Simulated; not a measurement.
## What each rung costs, and what it gives

Saddle point of CH₄BFS, closed shell (CH₄BFS ([CH3][B]([F])[SH]) → CH₃BS ([CH3][B][S]) + HF; bonds formed: F2–H4; bonds broken: B1–F2, S3–H4), PBE0-D4/def2-TZVP structure:

B1  (0.306, -0.278, -0.338)
F2  (-1.052, -0.127, -1.360)
S3  (1.329, -1.158, -1.354)
H4  (-0.347, -0.674, -1.921)
C5  (0.004, 0.425, 0.993)
H6  (-0.219, 1.483, 0.831)
H7  (-0.872, -0.019, 1.475)
H8  (0.853, 0.348, 1.674)
(Å)

Barriers are electronic and count from the start structure reached by relaxing down the imaginary mode.

Basis: as named in each row; cores frozen in the correlated methods. B3LYP uses VWN-RPA correlation. Extrapolation: Hartree–Fock as exp(−7.88 √X), correlation as X^−2.97.

Times are rough, for one single point on 2 threads of a shared host (Arm Neoverse V2).

The estimate by CCSD(T) at an estimated basis limit (MP2 extrapolated from triple and quadruple zeta, plus CCSD(T) − MP2 in triple zeta) is 52.46 kcal/mol.

| method | basis | time (s) | barrier (kcal/mol) | method less estimate |
| --- | --- | --- | --- | --- |
| HF | STO-3G | under 1 | 89.38 | 36.91 |
| PBE-D4 | STO-3G | under 1 | 55.28 | 2.82 |
| SPW92 | def2-SVP | under 1 | 44.90 | -7.57 |
| B3LYP-D4 | 6-31G | under 1 | 49.18 | -3.29 |
| PBE-D4 | def2-SVP | under 1 | 47.15 | -5.31 |
| PBE0-D4 | def2-SVP | under 1 | 51.62 | -0.85 |
| SPW92 | def2-TZVPP | 1 | 44.24 | -8.23 |
| PBE-D4 | def2-TZVPP | 2 | 46.47 | -5.99 |
| BLYP-D4 | def2-TZVPP | 2 | 48.84 | -3.62 |
| CCSD(T) | def2-SVP | 2 | 55.08 | 2.62 |
| BHLYP-D4 | def2-TZVPP | 2 | 57.82 | 5.36 |
| PBE0-D4 | def2-TZVPP | 3 | 51.12 | -1.35 |
| B3LYP-D4 | def2-TZVPP | 3 | 52.42 | -0.04 |
| CAM-B3LYP-D4 | def2-TZVPP | 3 | 53.93 | 1.46 |
| wB97M-V | def2-SVP | 4 | 52.17 | -0.29 |
| r2SCAN-D4 | def2-TZVPP | 4 | 50.00 | -2.47 |
| RPA on PBE | def2-TZVPP | 4 | 52.36 | -0.11 |
| r2SCAN0-D4 | def2-TZVPP | 5 | 53.04 | 0.58 |
| B2PLYP | def2-TZVPP | 5 | 52.26 | -0.20 |
| PBE-QIDH | def2-TZVPP | 5 | 53.12 | 0.65 |
| wB97X-V | def2-TZVPP | 8 | 53.81 | 1.34 |
| wB97M-V | def2-TZVPP | 8 | 51.71 | -0.75 |
| B97M-V | def2-TZVPP | 9 | 52.89 | 0.43 |
| MP2 | def2-QZVPP | 16 | 50.51 | -1.95 |
| CCSD(T) | def2-TZVPP | 58 | 52.86 | 0.39 |

All methods are single points on the PBE0-D4 structures.

T1 diagnostic: at most 0.016.

Labels in which every atom is bracketed show which atoms are joined, not bond orders.
